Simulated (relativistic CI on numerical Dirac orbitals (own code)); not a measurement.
Ra63+: computed level list

Calculated at this level of theory: Dirac-Coulomb-Breit CI, separate exchange-only KLI orbitals for each configuration, model QED, unscaled Slater integrals (own radial code, finite nucleus).

CI space (outside the closed core [Ne]): 3s2 3p6 3d7, 3s2 3p5 3d8, 3s2 3p4 3d9, 3s 3p6 3d8, 3p6 3d9, 3s 3p5 3d9, 3s2 3p6 3d6 4s, 3s2 3p6 3d6 4p, 3s2 3p4 3d8 4s, 3s2 3p6 3d6 4d, 3s2 3p4 3d8 4p, 3s2 3p5 3d7 4s, 3s2 3p6 3d6 4f, 3s2 3p5 3d7 4p, 3s2 3p6 3d5 4s2, 3s 3p6 3d7 4s. Levels of other configurations are missing.

The lowest level is 3s2 3p6 3d7 4F_9/2, with 54 % of that term; Hund's rules for 3s2 3p6 3d7 give 4F with J = 9/2, in agreement.

| No. | Configuration | Term | J | E (10³ cm⁻¹) | % | Next component (%) | jj configuration (%) |
| --- | --- | --- | --- | --- | --- | --- | --- |
| 1 | 3s2 3p6 3d7 | 4F | 9/2 | 0.0 | 54 | 39 2G | 3d5/2^3 (100) |
| 2 | 3s2 3p6 3d7 | 2P | 3/2 | 133.7 | 49 | 29 2D | 3d5/2^3 (100) |
| 3 | 3s2 3p6 3d7 | 2D | 5/2 | 213.7 | 53 | 22 4P | 3d5/2^3 (99) |
| 4 | 3s2 3p6 3d7 | 4F | 7/2 | 1241.2 | 82 | 17 2G | 3d3/2^3 3d5/2^4 (100) |
| 5 | 3s2 3p6 3d7 | 4F | 9/2 | 1302.5 | 40 | 37 2H | 3d3/2^3 3d5/2^4 (99) |
| 6 | 3s2 3p6 3d7 | 4P | 3/2 | 1345.8 | 37 | 32 2D | 3d3/2^3 3d5/2^4 (100) |
| 7 | 3s2 3p6 3d7 | 4P | 5/2 | 1370.7 | 55 | 23 2D | 3d3/2^3 3d5/2^4 (99) |
| 8 | 3s2 3p6 3d7 | 2P | 1/2 | 1378.0 | 51 | 49 4P | 3d3/2^3 3d5/2^4 (100) |
| 9 | 3s2 3p6 3d7 | 2H | 11/2 | 1386.1 | 100 |  | 3d3/2^3 3d5/2^4 (100) |
| 10 | 3s2 3p6 3d7 | 2F | 7/2 | 1468.1 | 61 | 36 2G | 3d3/2^3 3d5/2^4 (99) |
| 11 | 3s2 3p6 3d7 | 2F | 5/2 | 1507.0 | 58 | 32 2D | 3d3/2^3 3d5/2^4 (99) |
| 12 | 3s2 3p6 3d7 | 2D | 3/2 | 1701.0 | 89 | 7 2P | 3d3/2^3 3d5/2^4 (99) |
| 13 | 3s2 3p6 3d7 | 4F | 5/2 | 2550.4 | 68 | 27 2D | 3d3/2^2 3d5/2^5 (100) |
| 14 | 3s2 3p6 3d7 | 4P | 3/2 | 2597.2 | 37 | 36 4F | 3d3/2^2 3d5/2^5 (100) |
| 15 | 3s2 3p6 3d7 | 2H | 9/2 | 2636.1 | 56 | 38 2G | 3d3/2^2 3d5/2^5 (100) |
| 16 | 3s2 3p6 3d7 | 4P | 1/2 | 2653.0 | 51 | 49 2P | 3d3/2^2 3d5/2^5 (100) |
| 17 | 3s2 3p6 3d7 | 2G | 7/2 | 2662.9 | 47 | 38 2F | 3d3/2^2 3d5/2^5 (99) |
| 18 | 3s2 3p6 3d7 | 2D | 5/2 | 2923.9 | 65 | 23 2F | 3d3/2^2 3d5/2^5 (99) |
| 19 | 3s2 3p6 3d7 | 2D | 3/2 | 3925.9 | 49 | 28 4F | 3d3/2 3d5/2^6 (100) |
| 20 | 3p5 3d8(3F) | 4G° | 11/2 | 4737.2 | 87 | 13 2H° | 3p3/2^3 3d5/2^4 (99) |
| 21 | 3p5 3d8(1D) | 2D° | 5/2 | 4858.4 | 56 | 18 2F° | 3p3/2^3 3d5/2^4 (99) |
| 22 | 3p5 3d8(1D) | 2F° | 7/2 | 4872.1 | 53 | 39 4D° | 3p3/2^3 3d5/2^4 (99) |
| 23 | 3p5 3d8(3F) | 4F° | 9/2 | 4930.6 | 57 | 37 2G° | 3p3/2^3 3d5/2^4 (100) |
| 24 | 3p5 3d8(1D) | 2P° | 1/2 | 5057.5 | 54 | 30 2S° | 3p3/2^3 3d5/2^4 (99) |
| 25 | 3p5 3d8(3F) | 4D° | 7/2 | 5197.1 | 43 | 41 2F° | 3p3/2^3 3d5/2^4 (98) |
| 26 | 3p5 3d8(1S) | 2P° | 3/2 | 5207.7 | 58 | 15 4D° | 3p3/2^3 3d5/2^4 (99) |
| 27 | 3p5 3d8(3F) | 2D° | 5/2 | 5224.0 | 57 | 16 2F° | 3p3/2^3 3d5/2^4 (99) |
| 28 | 3p5 3d8(1S) | 2P° | 3/2 | 5316.1 | 44 | 27 2D° | 3p3/2^3 3d5/2^4 (98) |
| 29 | 3p5 3d8(3F) | 4G° | 9/2 | 6058.7 | 64 | 23 2G° | 3p3/2^3 3d3/2^3 3d5/2^5 (100) |
| 30 | 3p5 3d8(3F) | 4F° | 7/2 | 6115.8 | 33 | 31 4D° | 3p3/2^3 3d3/2^3 3d5/2^5 (100) |
| 31 | 3p5 3d8(3P) | 4P° | 5/2 | 6234.0 | 50 | 23 4D° | 3p3/2^3 3d3/2^3 3d5/2^5 (100) |
| 32 | 3p5 3d8(3F) | 2D° | 3/2 | 6240.7 | 46 | 37 4D° | 3p3/2^3 3d3/2^3 3d5/2^5 (99) |
| 33 | 3p5 3d8(3F) | 4D° | 5/2 | 6241.3 | 47 | 34 2F° | 3p3/2^3 3d3/2^3 3d5/2^5 (100) |
| 34 | 3p5 3d8(3P) | 2S° | 1/2 | 6252.9 | 35 | 22 4D° | 3p3/2^3 3d3/2^3 3d5/2^5 (100) |
| 35 | 3p5 3d8(1G) | 2H° | 11/2 | 6265.3 | 87 | 13 4G° | 3p3/2^3 3d3/2^3 3d5/2^5 (99) |
| 36 | 3p5 3d8(1G) | 2G° | 7/2 | 6308.1 | 50 | 36 2F° | 3p3/2^3 3d3/2^3 3d5/2^5 (99) |
| 37 | 3p5 3d8(3P) | 4D° | 5/2 | 6395.3 | 36 | 31 2D° | 3p3/2^3 3d3/2^3 3d5/2^5 (97) |
| 38 | 3p5 3d8(1G) | 2G° | 7/2 | 6437.5 | 36 | 25 4F° | 3p3/2^3 3d3/2^3 3d5/2^5 (97) |
| 39 | 3p5 3d8(3P) | 4S° | 3/2 | 6453.2 | 42 | 23 2P° | 3p3/2^3 3d3/2^3 3d5/2^5 (98) |
| 40 | 3p5 3d8(1G) | 2G° | 9/2 | 6465.1 | 63 | 19 2H° | 3p3/2^3 3d3/2^3 3d5/2^5 (100) |
| 41 | 3p5 3d8(3P) | 2D° | 3/2 | 6561.9 | 54 | 16 4P° | 3p3/2^3 3d3/2^3 3d5/2^5 (98) |
| 42 | 3p5 3d8(1G) | 2F° | 5/2 | 6595.5 | 75 | 17 2D° | 3p3/2^3 3d3/2^3 3d5/2^5 (100) |
| 43 | 3p5 3d8(3P) | 2P° | 1/2 | 6603.1 | 63 | 28 4D° | 3p3/2^3 3d3/2^3 3d5/2^5 (98) |
| 44 | 3p5 3d8(3F) | 4D° | 3/2 | 7514.6 | 29 | 26 4F° | 3p3/2^3 3d3/2^2 3d5/2^6 (99) |
| 45 | 3p5 3d8(3F) | 2G° | 7/2 | 7598.0 | 37 | 29 2F° | 3p3/2^3 3d3/2^2 3d5/2^6 (98) |

Energies count from the lowest computed level; ° marks odd parity. Percentages are summed over parent terms; the parents shown are those of the largest component, closed shells are left out there. Filled j subshells are mostly left out of the jj labels.

The mean weight of the leading LS term, summed over parents, in these 45 levels is 55 %, and that of the leading jj configuration (from the same eigenvectors) 99 %, so jj coupling describes them better and the LS labels are nominal.

At this charge energies of transitions that change n are usually good to better than 1 %, and those within a shell (Δn = 0) to a few per cent.

LS names give the leading component of a level, which can be under half, so a name can repeat, a term be missing and a line seem to break the LS rules.

Time and hardware: the calculation behind this took 2.4 s on one thread (processor not recorded).
